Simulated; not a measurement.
Several settings on one geometry of cis-[CrBr2(acac)2]2- (C10H14Br2CrO4²⁻) (that of the charge -2 quintet, PBE-D4/def2-SVP). The program on 2 threads of AMD EPYC 7R13 on a shared host and a share (18 GiB) of an NVIDIA H100 80GB HBM3; times are rough.

```xyz
31

Cr    1.328    0.134    0.876
Br    0.526    0.391    3.322
Br    3.830    0.374    1.430
O    -0.630   -0.057    0.311
C    -1.544    0.821    0.522
C    -2.941    0.247    0.708
C    -1.336    2.208    0.675
C    -0.039    2.792    0.710
C     0.112    4.226    1.205
O     1.046    2.172    0.451
H    -3.739    1.020    0.693
H    -3.148   -0.516   -0.075
H    -2.973   -0.281    1.688
H    -2.206    2.841    0.921
H    -0.841    4.797    1.198
H     0.872    4.764    0.598
H     0.499    4.193    2.249
O     1.383   -1.961    0.949
C     0.834   -2.645    0.024
C     0.088   -3.899    0.467
C     0.830   -2.287   -1.353
C     1.302   -1.039   -1.821
C     1.240   -0.731   -3.313
O     1.775   -0.090   -1.100
H    -0.840   -3.591    1.001
H    -0.195   -4.565   -0.377
H     0.700   -4.470    1.200
H     0.371   -2.978   -2.080
H     0.872   -1.584   -3.920
H     2.248   -0.435   -3.679
H     0.578    0.148   -3.481
```

Totals from different functionals, basis sets or treatments of relativity can't be compared as stabilities.

The 6-31G sets use Cartesian d functions. A multiply charged anion in the gas phase is held together partly by the finite basis.

Scalar relativity in a set contracted without it gives distorted totals.

At PBE-D4/def2-SVP a triplet lies 0.29 eV below the quintet of charge -2, at its own geometry.

Problem. Give the basis size and estimate the energy, ⟨S²⟩ and time of these runs.

```csv
run,method,charge,state,further keys
1,UKS r2SCANh-D3(BJ)-ATM/6-31G*,-2,quintet,scf: {omitted_lower_state_checks: [starts]}; forces asked
2,ROKS revPBE0/def2-SVPD,-2,quintet,fitting: {mean_field: def2-universal-jkfit}; scf: {lower_state_search: light}; forces asked
3,UKS ωB97X-V/def2-TZVP,-2,quintet,fitting: {mean_field: def2-universal-jkfit}; pseudopotentials: {relativity: scalar}; scf: {omitted_lower_state_checks: [starts]}; forces asked
```

Solution. 
```tsv
run	functions	energy (Eh)	⟨S²⟩	wall time
1	344	-6882.2359	6.05	20 s
2	520	-6881.3975	–	41 s
3	659	-6937.9501	6.02	63 s
```

The highest occupied level of an anion often lies above zero with these methods, and sets without diffuse functions describe the outer electron poorly.
